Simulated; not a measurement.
All-electron atom: Ta II in [Xe] 4f14 5d3 7s1 (not the ground configuration).

Calculated with a radial shooting solver on a logarithmic mesh with Libxc functionals: scalar-relativistic Kohn-Sham, PBE, spin-polarised, spherical densities, point nucleus; open shells are filled with parallel spins first (spin-orbit coupling, left out, can overturn this in heavy ions).

Energy parts (Ry):
total: -31207.9960
kinetic: 34295.0556
electron-nucleus: -77024.8738
Hartree: 12151.6001
exchange-correlation: -629.7780

Orbitals (lengths in bohr, moments of r in powers of bohr; r(90%) holds 90 % of the orbital's charge):
| orbital | occ. | eigenvalue (Ry) | r(90%) |
|---|---|---|---|
| 1s up | 1 | -4952.559 | 0.0339 |
| 1s down | 1 | -4952.560 | 0.0339 |
| 2s up | 1 | -851.5509 | 0.122 |
| 2s down | 1 | -851.5422 | 0.122 |
| 2p up | 3 | -746.2717 | 0.115 |
| 2p down | 3 | -746.2649 | 0.115 |
| 3s up | 1 | -195.6862 | 0.300 |
| 3s down | 1 | -195.6847 | 0.300 |
| 3p up | 3 | -164.3788 | 0.306 |
| 3p down | 3 | -164.3769 | 0.306 |
| 3d up | 5 | -127.8745 | 0.288 |
| 3d down | 5 | -127.8695 | 0.288 |
| 4s up | 1 | -40.53138 | 0.659 |
| 4s down | 1 | -40.52507 | 0.659 |
| 4p up | 3 | -30.26312 | 0.709 |
| 4p down | 3 | -30.25738 | 0.709 |
| 4d up | 5 | -17.12628 | 0.785 |
| 4d down | 5 | -17.11916 | 0.785 |
| 4f up | 7 | -2.61726 | 1.08 |
| 4f down | 7 | -2.59640 | 1.06 |
| 5s up | 1 | -6.20001 | 1.59 |
| 5s down | 1 | -6.11055 | 1.58 |
| 5p up | 3 | -3.74782 | 1.90 |
| 5p down | 3 | -3.62290 | 1.88 |
| 5d up | 3 | -1.07957 | 3.09 |
| 5d down | 0 | -0.91236 | 3.13 |
| 6s up | 0 | -1.08537 | 4.20 |
| 6p up | 0 | -0.65847 | 5.70 |
| 7s up | 1 | -0.38332 | 9.23 |

The highest occupied level is 7s up at -5.215 eV. The configuration is held as typed, so some empty levels lie below it. Summed over all electrons, <r^2> = 90.14 bohr^2, which gives a Langevin (diamagnetic) susceptibility term of -71.4 x 10^-6 cm^3/mol. The density falls to 0.001 e/bohr^3 at r = 3.78 bohr. Spin moment in Bohr magnetons: 4.

The calculation behind this took 0.47 s on one thread (processor not recorded).
